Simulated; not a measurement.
The structure below was handed to an optimiser as a first guess. H6O3Si2 (intended: SMILES O[SiH2]O[SiH2]O), all coordinates scaled by 1.20.

```xyz
11

O     -2.5163     1.0409     0.8360
Si    -1.6465    -0.7642     0.3522
O     -0.3080    -0.5103    -1.2016
Si     1.3508     0.4215    -0.3969
O      2.7605     0.6909    -1.8735
H     -1.8771     1.4494     1.7507
H     -0.8601    -1.4656     1.7720
H     -2.9102    -1.8798    -0.1681
H      2.0493    -0.5731     0.8853
H      0.9047     2.0002     0.2566
H      3.0530    -0.4099    -2.2127
```
Charge 0, spin multiplicity 1.

Calculation: PBE0/def2-TZVP, restricted.

After 29 energy evaluations the energy has fallen by 941.2 kJ/mol and the intended bonds are there. Against the start: Newly counted as bonds: O1–H6 (1.19 → 0.96 Å), Si2–H7 (1.77 → 1.48 Å), Si2–H8 (1.76 → 1.48 Å), Si4–H9 (1.77 → 1.48 Å), Si4–H10 (1.77 → 1.48 Å), O5–H11 (1.19 → 0.96 Å). The end point (C2): minimum.

Final geometry:
```xyz
11

O     -2.2396     0.7269     0.4659
Si    -1.3678    -0.6602     0.4463
O      0.2419    -0.3950     0.4728
Si     1.5233     0.4060    -0.1425
O      1.5661     0.3723    -1.7799
H     -2.2743     1.2321     1.2790
H     -1.6673    -1.4869     1.6407
H     -1.7442    -1.3380    -0.8123
H      2.7273    -0.2449     0.4288
H      1.4383     1.8380     0.2145
H      1.7963    -0.4504    -2.2132
```

Bonds are judged by distance (1.2 times the sum of covalent radii, 1.32 for bridging hydrogen, 1.5 where pieces are held stiffly; atoms across a flat four-ring of two O, N, S or halogen bridges, and doubly bridged s-block atoms, are not joined).

The first relaxation and Hessian took around 17 core-minutes (rough).
